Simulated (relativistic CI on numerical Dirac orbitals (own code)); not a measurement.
# Calculated levels, Rg39+

Computed by Dirac-Coulomb-Breit CI, KLI orbitals optimised for each configuration, a model potential for QED, unscaled Slater integrals (own radial code, finite nucleus).

CI space (outside the closed core [Kr] 4d10 4f14): 5s²5p⁶5d⁴, 5s²5p⁶5d³5f, 5s²5p⁵5d⁵, 5s²5p⁶5d³5g, 5s²5p⁶5d³6s, 5s²5p⁵5d⁴5f, 5s5p⁶5d⁵, 5s²5p⁶5d²5f6s, 5s²5p⁶5d³6p, 5s²5p⁵5d⁴5g, 5s5p⁶5d⁴5f, 5s²5p⁶5d²5f5g, 5s²5p⁶5d²6s6p, 5s²5p⁶5d³6d, 5s²5p⁶5d³7s, 5s²5p⁶5d²6s², 5s²5p⁶5d5f6s², 5s²5p⁶5d5g6s², 5s²5p⁵5d²5f6s², 5p⁶5d⁶, 5p⁵5d⁷, 5p⁵5d⁶5f. Double excitations out of closed p, d and f shells are left out; levels of such configurations are missing from the list, as are those of other unlisted configurations, and high levels can miss mixing partners. These lack a partner that the ground configuration has and come out too high: 5s²5p⁵5d⁴5g.

The lowest level is 5s²5p⁶5d⁴ ³P0, with 61 % of that term; Hund's rules for 5s²5p⁶5d⁴ give ⁵D with J = 0, of which the calculation keeps J, while another term leads.

```csv
No.,Configuration,Term,J,E (cm⁻¹),%,jj configuration (%)
1,5s²5p⁶5d⁴,³P,0,0,61,5d3/2^4 (99)
2,5s²5p⁶5d⁴,⁵D,1,276323,54,5d3/2^3 5d5/2 (99)
3,5s²5p⁶5d⁴,³F,4,310638,27,5d3/2^3 5d5/2 (99)
4,5s²5p⁶5d⁴,⁵D,2,319962,26,5d3/2^3 5d5/2 (97)
5,5s²5p⁶5d⁴,³F,3,327325,31,5d3/2^3 5d5/2 (98)
6,5s²5p⁶5d⁴,⁵D,2,576844,59,5d3/2^2 5d5/2^2 (98)
7,5s²5p⁶5d⁴,⁵D,0,578972,67,5d3/2^2 5d5/2^2 (99)
8,5s²5p⁶5d⁴,³H,4,587116,40,5d3/2^2 5d5/2^2 (99)
9,5s²5p⁶5d⁴,⁵D,3,590679,48,5d3/2^2 5d5/2^2 (97)
10,5s²5p⁶5d⁴,³H,5,601702,65,5d3/2^2 5d5/2^2 (99)
11,5s²5p⁶5d⁴,¹I,6,611192,56,5d3/2^2 5d5/2^2 (99)
12,5s²5p⁶5d⁴,³D,1,616426,45,5d3/2^2 5d5/2^2 (98)
13,5s²5p⁶5d⁴,³F,3,622969,45,5d3/2^2 5d5/2^2 (99)
14,5s²5p⁶5d⁴,³G,4,627546,51,5d3/2^2 5d5/2^2 (99)
15,5s²5p⁶5d⁴,³F,2,631749,34,5d3/2^2 5d5/2^2 (98)
16,5s²5p⁶5d⁴,³F,2,669449,53,5d3/2^2 5d5/2^2 (99)
17,5s²5p⁶5d⁴,³F,4,679064,64,5d3/2^2 5d5/2^2 (98)
18,5s²5p⁶5d⁴,¹D,2,716679,51,5d3/2^2 5d5/2^2 (97)
19,5s²5p⁶5d⁴,¹S,0,767027,55,5d3/2^2 5d5/2^2 (95)
20,5s²5p⁶5d⁴,⁵D,4,890373,42,5d3/2 5d5/2^3 (98)
21,5s²5p⁶5d⁴,³F,3,893470,39,5d3/2 5d5/2^3 (98)
22,5s²5p⁶5d⁴,³D,1,908702,44,5d3/2 5d5/2^3 (98)
23,5s²5p⁶5d⁴,³G,5,911949,65,5d3/2 5d5/2^3 (99)
24,5s²5p⁶5d⁴,³H,6,913853,56,5d3/2 5d5/2^3 (99)
25,5s²5p⁶5d⁴,³F,2,935075,45,5d3/2 5d5/2^3 (98)
26,5s²5p⁶5d⁴,³D,3,940028,35,5d3/2 5d5/2^3 (99)
27,5s²5p⁶5d⁴,¹S,0,959031,66,5d3/2 5d5/2^3 (94)
28,5s²5p⁶5d⁴,³P,1,979952,86,5d3/2 5d5/2^3 (99)
29,5s²5p⁶5d⁴,³F,3,980987,63,5d3/2 5d5/2^3 (99)
30,5s²5p⁶5d⁴,¹G,4,983986,61,5d3/2 5d5/2^3 (98)
31,5s²5p⁶5d⁴,¹D,2,991788,52,5d3/2 5d5/2^3 (96)
32,5s²5p⁶5d⁴,³F,4,1224721,45,5d5/2^4 (99)
33,5s²5p⁶5d⁴,¹D,2,1250239,29,5d5/2^4 (98)
34,5s²5p⁶5d⁴,³P,0,1321220,57,5d5/2^4 (97)
35,5p⁵5d⁵(2D),³F°,4,1620459,29,5p3/2^3 5d5/2 (96)
36,5p⁵5d⁵(2D),³P°,2,1639550,23,5p3/2^3 5d5/2 (97)
37,5p⁵5d⁵(2D),³D°,3,1674144,29,5p3/2^3 5d5/2 (96)
38,5p⁵5d⁵(2F),³D°,1,1721724,31,5p3/2^3 5d5/2 (78)
39,5p⁵5d⁵(6S),⁷P°,4,1882686,35,5p3/2^3 5d3/2^3 5d5/2^2 (93)
40,5s²5p⁵5d⁵,⁵P°,3,1908149,21,5p3/2^3 5d3/2^3 5d5/2^2 (96)
41,5p⁵5d⁵(4D),⁵F°,5,1910912,33,5p3/2^3 5d3/2^3 5d5/2^2 (97)
42,5p⁵5d⁵(4D),⁵P°,2,1911127,19,5p3/2^3 5d3/2^3 5d5/2^2 (91)
43,5p⁵5d⁵(2G),³H°,6,1916533,38,5p3/2^3 5d3/2^3 5d5/2^2 (97)
44,5d³(2D)5f,³H°,4,1920242,37,5d3/2^3 5f5/2 (90)
45,5p⁵5d⁵(4D),⁵P°,1,1921354,32,5p3/2^3 5d3/2^3 5d5/2^2 (97)
46,5p⁵5d⁵(4P),⁵D°,3,1922440,25,5p3/2^3 5d3/2^3 5d5/2^2 (92)
47,5p⁵5d⁵(2F),³F°,4,1928336,40,5p3/2^3 5d3/2^3 5d5/2^2 (94)
48,5d³(2D)5f,³F°,2,1931431,18,5p3/2^3 5d3/2^3 5d5/2^2 (49)
49,5d³(2D)5f,³F°,2,1933742,16,5d3/2^3 5f5/2 (46)
50,5p⁵5d⁵(2H),³I°,7,1936686,46,5p3/2^3 5d3/2^3 5d5/2^2 (98)
51,5p⁵5d⁵(2D),³F°,4,1945232,26,5p3/2^3 5d3/2^3 5d5/2^2 (90)
52,5p⁵5d⁵(2F),³G°,5,1949564,31,5p3/2^3 5d3/2^3 5d5/2^2 (82)
53,5p⁵5d⁵(2F),³F°,3,1957017,28,5p3/2^3 5d3/2^3 5d5/2^2 (92)
54,5d³(2D)5f,³G°,3,1960830,33,5d3/2^3 5f5/2 (84)
55,5p⁵5d⁵(2G),³G°,4,1965945,25,5p3/2^3 5d3/2^3 5d5/2^2 (98)
56,5p⁵5d⁵(2G),³H°,6,1968968,45,5p3/2^3 5d3/2^3 5d5/2^2 (98)
57,5p⁵5d⁵(2G),³G°,5,1970658,33,5p3/2^3 5d3/2^3 5d5/2^2 (96)
58,5p⁵5d⁵(4P),³D°,2,1977226,25,5p3/2^3 5d3/2^3 5d5/2^2 (95)
59,5p⁵5d⁵(2F),³D°,1,1983903,39,5p3/2^3 5d3/2^3 5d5/2^2 (94)
60,5p⁵5d⁵(4F),⁵D°,0,1996081,42,5p3/2^3 5d3/2^3 5d5/2^2 (81)
61,5p⁵5d⁵(2G),³F°,2,1996221,26,5p3/2^3 5d3/2^3 5d5/2^2 (91)
62,5s²5p⁵5d⁵,³G°,3,2006557,15,5p3/2^3 5d3/2^3 5d5/2^2 (81)
63,5p⁵5d⁵(4G),⁵F°,1,2018077,21,5p3/2^3 5d3/2^3 5d5/2^2 (77)
64,5p⁵5d⁵(2D),³D°,2,2021745,37,5p3/2^3 5d3/2^3 5d5/2^2 (90)
65,5p⁵5d⁵(2D),³F°,4,2025837,28,5p3/2^3 5d3/2^3 5d5/2^2 (81)
66,5p⁵5d⁵(2F),³G°,5,2026866,40,5p3/2^3 5d3/2^3 5d5/2^2 (91)
67,5p⁵5d⁵(2F),³D°,2,2050517,17,5p3/2^3 5d3/2^3 5d5/2^2 (64)
68,5p⁵5d⁵(2I),³H°,4,2053270,17,5p3/2^3 5d3/2^3 5d5/2^2 (64)
69,5p⁵5d⁵(2D),³P°,1,2053547,37,5p3/2^3 5d3/2^3 5d5/2^2 (93)
70,5p⁵5d⁵(2D),³P°,0,2058094,74,5p3/2^3 5d3/2^3 5d5/2^2 (95)
```

Energies count from the lowest computed level; ° marks odd parity. Percentages are summed over parent terms; the parents shown are those of the largest component, closed shells are left out there. Filled j subshells are mostly left out of the jj labels.

The mean weight of the leading LS term, summed over parents, in these 70 levels is 40 %, and that of the leading jj configuration (from the same eigenvectors) 93 %, so jj coupling describes them better and the LS labels are nominal.

At this charge energies of transitions that change n are usually good to better than 1 %, and those within a shell (Δn = 0) to a few per cent. Terms inside the open d or f shell come out 10 to 20 % too wide with unscaled integrals.

LS names give the leading component of a level, which can be under half, so a name can repeat, a term be missing and a line seem to break the LS rules.

The run behind this needed 13 s of wall time on one thread of AMD EPYC 7R43 (Zen 3). The host was shared, so the time is rough.
